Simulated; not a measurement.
Consider the redistribution: `[CH3][GeH]([CH3])[Cl]` + `N=C(F)[SiH3]` → `[CH3][Ge]([CH3])([F])[Cl]` + `N=C[SiH3]`.

Calculated with an electronic-structure code (gas phase, PBE0-D4/def2-TZVP geometries, no zero-point term in ΔE). CCSD(T)/CBS is the MP2 limit (def2-TZVPP, def2-QZVPP) plus CCSD(T) − MP2 in def2-TZVPP, frozen cores. For Ge outer-core shells are correlated without core-valence functions, which leaves a few kJ/mol of doubt a bond. Scalar relativity is left out up to krypton. One conformer a species, not always the lowest.

`[CH3][GeH]([CH3])[Cl]`:

```xyz
11

C     0.180   -1.586    0.483
Ge    0.060   -0.041   -0.690
C    -0.041    1.645    0.269
Cl   -1.799   -0.242   -1.798
H    -0.665   -1.592    1.172
H     1.107   -1.548    1.058
H     0.165   -2.504   -0.103
H     1.173   -0.036   -1.754
H    -0.883    1.626    0.961
H     0.879    1.810    0.834
H    -0.178    2.468   -0.432
```

`N=C(F)[SiH3]`:

Cartesian coordinates in Å:
```
N 1.187 -0.261 1.447
C 0.886 -0.191 0.238
F 1.875 -0.399 -0.654
Si -0.773 0.169 -0.615
H 0.376 -0.090 2.034
H -1.140 -0.987 -1.467
H -1.775 0.370 0.460
H -0.636 1.390 -1.443
```

`[CH3][Ge]([CH3])([F])[Cl]`:

```xyz
11

C     0.526   -0.599    1.513
Ge    0.504    0.046   -0.306
C    -1.168    0.601   -1.095
F     1.570    1.420   -0.367
Cl    1.421   -1.428   -1.580
H    -0.076   -1.504    1.596
H     1.552   -0.825    1.800
H     0.125    0.165    2.181
H    -1.856   -0.244   -1.146
H    -0.982    0.972   -2.102
H    -1.615    1.395   -0.494
```

`N=C[SiH3]`:

Cartesian coordinates in Å:
```
N 0.680 0.956 -1.248
C -0.217 0.225 -0.724
Si 0.034 -0.462 1.017
H 0.416 1.258 -2.189
H -1.149 -0.026 -1.256
H -0.023 -1.948 0.962
H -1.080 0.004 1.886
H 1.339 -0.008 1.551
```

| species | HF/def2-QZVPP energy (Eh) |
| --- | --- |
| `[CH3][GeH]([CH3])[Cl]` | -2614.84566 |
| `N=C(F)[SiH3]` | -483.10476 |
| `[CH3][Ge]([CH3])([F])[Cl]` | -2713.80465 |
| `N=C[SiH3]` | -384.18854 |

**Question.** Work out ΔE.

**Answer.** ΔE = (-2713.80465) + (-384.18854) − (-2614.84566) − (-483.10476) = -0.04277 Eh = -112.3 kJ/mol. CCSD(T)/CBS gives -107.7 kJ/mol.

Largest T1 diagnostic among the species: 0.014.

From PBE to PBE0 (25 % exact exchange), in def2-TZVPP and without D4, ΔE moves by −5.1 kJ/mol.

Wall-clock times of runs on species here (8 to 11 atoms): PBE0-D4/def2-TZVPP single point (4 runs), 1.8 to 5.5 s each on 2 to 4 threads; MP2/def2-QZVPP single point (4 runs), 3.5 to 23 s each on 2 to 4 threads, plus one NVIDIA H100 GPU for one of the runs; PBE0-D4/def2-TZVP relaxation (4 runs), 10 to 32 s each on 2 to 4 threads, plus one NVIDIA H100 GPU for one of the runs; CCSD(T)/def2-TZVPP single point (4 runs), 3.7 s to 2.7 min each on 2 to 4 threads, plus one NVIDIA H100 GPU for one of the runs; PBE0-D4/def2-TZVP vibrational analysis (3 runs), 52 s to 2.3 min each on 2 to 4 threads. They ran on AMD EPYC 7R13 or Arm Neoverse V2. The hosts and some GPUs were shared, so the times are rough. The program was a development build.
